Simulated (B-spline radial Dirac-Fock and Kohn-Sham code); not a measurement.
## Fr⁶⁺: L2-M23M23 lines in intermediate coupling

System: Fr⁶⁺, [Xe] 4f14 5d10 6s2 6p1.

Model: relaxed Dirac-Fock hole states (ΔSCF) with Breit and QED corrections and a finite nucleus. Program: a radial atomic solver. The two-hole levels come from diagonalising the Coulomb interaction among the jj configurations; intensities are independent-particle Coulomb rates. Kinetic energies are from the vacuum level. No correlation. Open outer shells are spectators and are not coupled to the holes.

```
kinetic energy (eV)  J  leading jj holes (weight)  leading LS term (weight)
             9078.2  0                M2M2 (1.00)                ³P0 (0.65)
             9747.0  2                M2M3 (1.00)                ¹D2 (0.68)
             9758.7  1                M2M3 (1.00)                ³P1 (1.00)
            10393.4  0                M3M3 (1.00)                ¹S0 (0.65)
            10416.3  2                M3M3 (1.00)                ³P2 (0.68)
```

The intensity is shared as follows: 9747.0 eV 49.0 %, 9078.2 eV 27.3 %, 9758.7 eV 22.6 %, 10393.4 eV 0.7 %, 10416.3 eV 0.4 %.

The strongest line, by its leading LS label ¹D2, lies at 9747.0 eV. The mean weight of the leading component is 1.00 in jj and 0.73 in LS coupling, so jj labels describe these levels better.

Run: 58 s of CPU time on 1 thread of Neoverse-V1 (shared host), peak memory 0.60 GiB.

Values without a named source are computed, but for edge energies of neutral atoms, which are taken from tables.
